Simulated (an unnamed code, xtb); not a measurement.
**C5H12OS: which of two isomers lies lower**

We compare X, `CC(C)(CO)CS`, a singlet, with Y, `COCC(C)(C)S`, a singlet. Both are isolated molecules in the gas phase, relaxed with B3LYP/def2-SVP; each stands in its lowest conformer found.

**Question.** Estimate E(Y) − E(X) at the level CCSD(T)/def2-SVP + ΔMP2/def2-TZVPP.

**Answer.** Calculated at CCSD(T)/def2-SVP + ΔMP2/def2-TZVPP: E(Y) − E(X) = +8.8 kcal/mol, so structure X lies lower.

The same difference at several levels:

| level | geometry | E(Y) − E(X) (kcal/mol) | departure from the last row (kcal/mol) | job, with rough time for the two |
| --- | --- | --- | --- | --- |
| GFN2-xTB | GFN2-xTB | +1.5 | −7.3 | optimisation |
| HF/STO-3G | GFN2-xTB | −2.9 | −11.7 | single point, 0.5 s |
| r2SCAN-D4/def2-SVP | GFN2-xTB | +7.2 | −1.6 | single point, 5.1 s |
| B3LYP/def2-SVP | B3LYP/def2-SVP | +5.5 | −3.3 | optimisation, 45 s |
| HF/def2-SVP | B3LYP/def2-SVP | +3.9 | −4.9 | part of the CCSD(T) run |
| MP2/def2-SVP | B3LYP/def2-SVP | +8.4 | −0.4 | part of the CCSD(T) run |
| CCSD(T)/def2-SVP | B3LYP/def2-SVP | +7.4 | −1.5 | single point |
| CCSD(T)/def2-SVP + ΔMP2/def2-TZVPP | B3LYP/def2-SVP | +8.8 |  | single point, 2.4 min |

As drawn, Y has 1 C–O, 1 C–H in place of 1 C–C, 1 O–H.

HF/STO-3G puts the two in the other order. The largest departure from CCSD(T)/def2-SVP + ΔMP2/def2-TZVPP is that of HF/STO-3G, 11.7 kcal/mol. The last row adds to CCSD(T) the change of the MP2 difference between the two basis sets, here +1.5 kcal/mol.

With thermal terms from frequencies at re-optimised GFN2-xTB minima (ideal gas, soft modes damped towards free rotors, one conformer each, 298.15 K, 1 atm): the zero-point term adds −0.7 kcal/mol; ΔH is +8.4 and ΔG +7.7 kcal/mol.

The correlated steps freeze 11 core orbitals. Codes used: unnamed code, xtb 6.7.1; the last row on 4 threads of Arm Neoverse V1 on a shared host.

Wall times with 19 atoms in the input: unnamed code (10 runs), 0.24 to 59 s each. They ran on 4 threads of Arm Neoverse V1. The machines were shared with other jobs. The unnamed code was a development build.
